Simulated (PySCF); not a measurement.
# [Ra(H2O)3]2+ at several levels of theory

Computed with PySCF 2.14.0 (density fitting, no spin-orbit coupling) at the geometry relaxed with TPSS:

```xyz
10
[Ra(H2O)3]2+ (singlet)
Ra    0.0000    0.0000    0.0000
O     2.7430    0.0000    0.0000
H     3.3537   -0.6781    0.3600
H     3.3537    0.6781   -0.3600
O    -1.3715    2.3755    0.0000
H    -1.0896    3.2434    0.3600
H    -2.2641    2.5654   -0.3600
O    -1.3715   -2.3755    0.0000
H    -2.2641   -2.5653    0.3600
H    -1.0896   -3.2434   -0.3600
```

```json
{"level": "TPSS", "basis": "Ra CRENBL with ECP78, O def2-SVP, H def2-SVP", "state": "singlet", "HOMO (eV)": "-16.05", "gap (eV)": "6.58", "charge on Ra1 (e)": "1.53", "dipole about the centre of mass (D)": "0.00", "largest force component (eV/Å)": "0.01"}
{"level": "HF", "basis": "the same", "state": "singlet", "HOMO (eV)": "-22.82", "gap (eV)": "15.96", "charge on Ra1 (e)": "1.72", "dipole about the centre of mass (D)": "0.00", "largest force component (eV/Å)": "1.99"}
{"level": "CAM-B3LYP", "basis": "the same", "state": "singlet", "HOMO (eV)": "-19.38", "gap (eV)": "11.02", "charge on Ra1 (e)": "1.56", "dipole about the centre of mass (D)": "0.00", "largest force component (eV/Å)": "0.45"}
{"level": "TPSSh", "basis": "the same", "state": "singlet", "HOMO (eV)": "-16.82", "gap (eV)": "7.61", "charge on Ra1 (e)": "1.56", "dipole about the centre of mass (D)": "0.00", "largest force component (eV/Å)": "0.26"}
{"level": "TPSS", "basis": "Ra CRENBL with ECP78, O def2-TZVP, H def2-TZVP", "state": "singlet", "HOMO (eV)": "-16.34", "gap (eV)": "6.85", "charge on Ra1 (e)": "1.76", "dipole about the centre of mass (D)": "0.00", "largest force component (eV/Å)": "0.50"}
{"level": "TPSS", "basis": "Ra cc-pVDZ-X2C, O x2c-SVPall, H x2c-SVPall", "state": "singlet", "HOMO (eV)": "-16.10", "gap (eV)": "6.39", "charge on Ra1 (e)": "1.46", "dipole about the centre of mass (D)": "0.00", "largest force component (eV/Å)": "0.07"}
```

Charges are Mulliken's, which hang on the basis. The relaxation used the grid (50, 194), these runs (75, 302) or, all-electron (x2c bases, spin-free X2C Hamiltonian), (99, 590).

Question: What does B3LYP with Ra CRENBL with ECP78, O def2-SVP, H def2-SVP give here?

Answer: state singlet, HOMO (eV) -17.53, gap (eV) 8.19, charge on Ra1 (e) 1.55, dipole about the centre of mass (D) 0.00, largest force component (eV/Å) 0.42. Time: 5.5 s on 2 threads of Arm Neoverse V1, with other jobs on the host, from an already converged density.

In the first row's basis the gap widens with exact exchange: 6.6 eV for TPSS (none); 7.6 to 8.2 eV for TPSSh, B3LYP (a fixed share); 11.0 to 16.0 eV for CAM-B3LYP, Hartree–Fock (rising or full at long range).

No frequency check is given that shows the relaxed geometry to be a minimum.
